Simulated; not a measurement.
Q: The mean radii <r> (bohr) of the occupied orbitals of an atom or ion are listed with their occupations. All-electron calculation, scalar-relativistic Kohn-Sham, r2SCAN, spin-polarised, spherical densities, finite nucleus; meta-GGA in the generalised Kohn-Sham scheme; Fermi nuclear charge, rms radius of each element as measured or else 0.836 A^(1/3) + 0.57 fm. Program: a radial shooting solver on a logarithmic mesh with Libxc functionals.

| orbital | occ. | <r> |
|---|---|---|
| 1s up | 1 | 0.009981 |
| 1s down | 1 | 0.009981 |
| 2s up | 1 | 0.04189 |
| 2s down | 1 | 0.04189 |
| 2p up | 3 | 0.04205 |
| 2p down | 3 | 0.04205 |
| 3s up | 1 | 0.1093 |
| 3s down | 1 | 0.1093 |
| 3p up | 3 | 0.1187 |
| 3p down | 3 | 0.1187 |
| 3d up | 5 | 0.1095 |
| 3d down | 5 | 0.1095 |
| 4s up | 1 | 0.2332 |
| 4s down | 1 | 0.2332 |
| 4p up | 3 | 0.2608 |
| 4p down | 3 | 0.2608 |
| 4d up | 5 | 0.2696 |
| 4d down | 5 | 0.2696 |
| 4f up | 7 | 0.2564 |
| 4f down | 7 | 0.2564 |
| 5s up | 1 | 0.4629 |
| 5s down | 1 | 0.4630 |
| 5p up | 3 | 0.5337 |
| 5p down | 3 | 0.5337 |
| 5d up | 5 | 0.6027 |
| 5d down | 5 | 0.6024 |
| 6s up | 1 | 0.9523 |
| 6s down | 1 | 0.9509 |
| 5f up | 7 | 0.7282 |
| 5f down | 7 | 0.7267 |
| 6p up | 3 | 1.192 |
| 6p down | 2 | 1.195 |
| 7s down | 1 | 2.485 |
| 7s up | 1 | 2.474 |
| 6d up | 5 | 1.762 |
| 6d down | 5 | 1.792 |

Name the element and its charge. Open shells, if any, are filled with parallel spins first.

A: Z = 111, roentgenium, charge 0: Rg in [Hg] 5f14 6p5 6d10 7s2. The 1s radius gives Z: for a bare nucleus <r> = (2 gamma + 1)/(2Z) with gamma = sqrt(1 - (Z/c)^2), 0.009788 bohr for Z = 111, and screening makes it slightly larger (0.009981 here). The occupations add up to 111, and the charge is Z minus that.

Run time: the calculation behind this took 0.42 s (wall time) on one thread (processor not recorded).
